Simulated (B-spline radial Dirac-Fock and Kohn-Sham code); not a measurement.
## Sg¹⁵⁺: M4-N67N67 lines in intermediate coupling

System: seaborgium as Sg¹⁵⁺, [Rn] 5f5 (tabulated as the ground configuration, which this calculation does not bear out).

These are calculated numbers from a radial finite-basis atomic code; the model is Dirac-Fock (average of configuration) total-energy differences with a finite nucleus, the Breit interaction including its frequency dependence, and self-energy and vacuum-polarisation corrections. The two-hole levels come from diagonalising the Coulomb interaction among the jj configurations; intensities are independent-particle Coulomb rates. Kinetic energies are from the vacuum level. Correlation energy is missing from these numbers. Open outer shells are spectators and are not coupled to the holes.

```
kinetic energy (eV)  J  leading jj holes (weight)  leading LS term (weight)  intensity (%)
             3641.9  0                N6N6 (0.97)                ¹S0 (0.59)            0.8
             3657.0  2                N6N6 (0.98)                ¹D2 (0.44)            4.6
             3663.2  4                N6N6 (1.00)                ³H4 (0.70)           20.6
             3676.6  1                N6N7 (1.00)                ³P1 (1.00)            0.5
             3678.9  6                N6N7 (0.99)                ¹I6 (0.93)           50.9
             3680.8  2                N6N7 (0.96)                ³P2 (0.57)            0.8
             3687.2  3                N6N7 (1.00)                ³F3 (1.00)            2.6
             3687.7  4                N6N7 (1.00)                ¹G4 (0.37)            7.4
             3690.1  5                N6N7 (1.00)                ³H5 (1.00)           11.1
             3694.2  0                N7N7 (0.97)                ³P0 (0.59)            0.0
             3705.8  2                N7N7 (0.98)                ¹D2 (0.53)            0.4
             3712.9  4                N7N7 (1.00)                ³F4 (0.60)            0.2
             3714.6  6                N7N7 (0.99)                ³H6 (0.93)            0.1
```

The strongest line, by its leading LS label ¹I6, lies at 3678.9 eV. The mean weight of the leading component is 0.99 in jj and 0.71 in LS coupling, so jj labels describe these levels better.
